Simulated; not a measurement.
Values are calculated unless marked as measured or tabulated.
Db10+, 95 electrons, occupied as [Hg] 5f(5/2: 6, 7/2: 6) 6p(1/2: 1, 3/2: 2) (not the ground configuration).

Level of theory: Dirac Kohn-Sham, BLYP, spin-unpolarised, spherical densities, finite nucleus; Fermi nuclear charge, rms radius 5.96 fm (estimated from 0.836 A^(1/3) + 0.57 fm) (a radial shooting solver on a logarithmic mesh with Libxc functionals).

Energy parts (eV):
total: -1080085.77
kinetic: 1444840.93
electron-nucleus: -2886529.33
Hartree: 378275.75
exchange-correlation: -16673.13

Orbitals (lengths in bohr, moments of r in powers of bohr; <r^-3> diverges for s and p1/2; r(90%) holds 90 % of the orbital's charge):
| orbital | occ. | eigenvalue (eV) | r(90%) | <r^-3> | <r^2> |
|---|---|---|---|---|---|
| 1s1/2 | 2 | -161249.1 | 0.0208 | - | 0.0001759 |
| 2s1/2 | 2 | -31899.92 | 0.0729 | - | 0.002528 |
| 2p1/2 | 2 | -30980.87 | 0.0621 | - | 0.001673 |
| 2p3/2 | 4 | -23407.57 | 0.0783 | 57780 | 0.002824 |
| 3s1/2 | 2 | -8498.822 | 0.177 | - | 0.01652 |
| 3p1/2 | 2 | -8060.697 | 0.169 | - | 0.01457 |
| 3p3/2 | 4 | -6256.840 | 0.199 | 15220 | 0.02056 |
| 3d3/2 | 4 | -5569.351 | 0.177 | 2744 | 0.01516 |
| 3d5/2 | 6 | -5237.322 | 0.185 | 1929 | 0.01671 |
| 4s1/2 | 2 | -2445.182 | 0.368 | - | 0.07475 |
| 4p1/2 | 2 | -2236.375 | 0.367 | - | 0.07314 |
| 4p3/2 | 4 | -1735.909 | 0.423 | 4318 | 0.09798 |
| 4d3/2 | 4 | -1408.380 | 0.423 | 751.9 | 0.09425 |
| 4d5/2 | 6 | -1322.397 | 0.438 | 511.4 | 0.1016 |
| 4f5/2 | 6 | -891.0540 | 0.425 | 135.7 | 0.08948 |
| 4f7/2 | 8 | -866.4869 | 0.432 | 124.5 | 0.09278 |
| 5s1/2 | 2 | -705.4989 | 0.726 | - | 0.2972 |
| 5p1/2 | 2 | -615.9643 | 0.748 | - | 0.3124 |
| 5p3/2 | 4 | -479.7326 | 0.864 | 1170 | 0.4165 |
| 5d3/2 | 4 | -348.4789 | 0.944 | 179.9 | 0.4841 |
| 5d5/2 | 6 | -328.3567 | 0.981 | 120.0 | 0.5227 |
| 5f5/2 | 6 | -177.3079 | 1.24 | 21.90 | 0.7790 |
| 5f7/2 | 6 | -173.4820 | 1.26 | 19.79 | 0.8100 |
| 6s1/2 | 2 | -229.7833 | 1.48 | - | 1.236 |
| 6p1/2 | 1 | -198.5543 | 1.58 | - | 1.405 |
| 6p3/2 | 2 | -168.5981 | 1.81 | 257.2 | 1.857 |

The highest occupied level is 6p3/2 at -168.60 eV. The density falls to 0.001 e/bohr^3 at r = 2.50 bohr. The electron density at the nucleus is 1.879e+07 e/bohr^3.

Timing: the calculation behind this needed 0.25 s on one thread (processor not recorded).
